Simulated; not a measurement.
The gradient vanishes at this geometry of C2H5AlO.

```xyz
9

C     -1.8541    -0.3122     0.5315
C     -0.6171    -0.4405     0.0407
O      0.3149     0.5461     0.1085
Al     1.9467     0.6602    -0.4240
H     -2.1798     0.6072     1.0185
H     -2.5572    -1.1388     0.4479
H     -0.2933    -1.3698    -0.4486
H      2.5894    -0.5965    -1.1593
H      2.6504     2.0440    -0.1152
```
Charge 0, spin multiplicity 1.

### Question
A frequency calculation with PBE/def2-TZVP, restricted follows. What does it show?

### Answer
Minimum. Modes (cm⁻¹): 76, 123, 195, 422, 529, 577 (the lowest ones). The multiplicity was held at 1; other spin states were not compared.
